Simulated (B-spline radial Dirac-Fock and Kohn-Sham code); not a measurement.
Pa: N7-O45O45 lines in intermediate coupling

System: neutral protactinium, [Rn] 5f4 6d1 (an excited configuration).

Level of theory: relaxed Dirac-Fock hole states (ΔSCF) with Breit and QED corrections and a finite nucleus; a radial atomic solver. The two-hole levels come from diagonalising the Coulomb interaction among the jj configurations; intensities are independent-particle Coulomb rates. Kinetic energies are from the vacuum level. Electron correlation is not included. Open outer shells are spectators and are not coupled to the holes.

| kinetic energy (eV) | J | leading jj holes (weight) | leading LS term (weight) |
| --- | --- | --- | --- |
| 141.9 | 0 | O4O4 (0.95) | ¹S0 (0.62) |
| 147.1 | 2 | O4O4 (0.97) | ³F2 (0.52) |
| 152.3 | 4 | O4O5 (0.98) | ¹G4 (0.90) |
| 152.8 | 1 | O4O5 (1.00) | ³P1 (1.00) |
| 153.7 | 2 | O4O5 (0.97) | ³P2 (0.51) |
| 155.6 | 3 | O4O5 (1.00) | ³F3 (1.00) |
| 157.1 | 0 | O5O5 (0.95) | ³P0 (0.62) |
| 160.7 | 2 | O5O5 (0.99) | ¹D2 (0.49) |
| 162.6 | 4 | O5O5 (0.98) | ³F4 (0.90) |

The intensity is shared as follows: 152.3 eV 40.5 %, 162.6 eV 15.6 %, 160.7 eV 13.4 %, 157.1 eV 7.0 %, 141.9 eV 6.4 %, 153.7 eV 5.8 %, 155.6 eV 5.6 %, 152.8 eV 3.3 %, 147.1 eV 2.5 %.

The strongest line, by its leading LS label ¹G4, lies at 152.3 eV. The mean weight of the leading component is 0.98 in jj and 0.73 in LS coupling, so jj labels describe these levels better.

Values without a named source are computed, but for edge energies of neutral atoms, which are taken from tables.
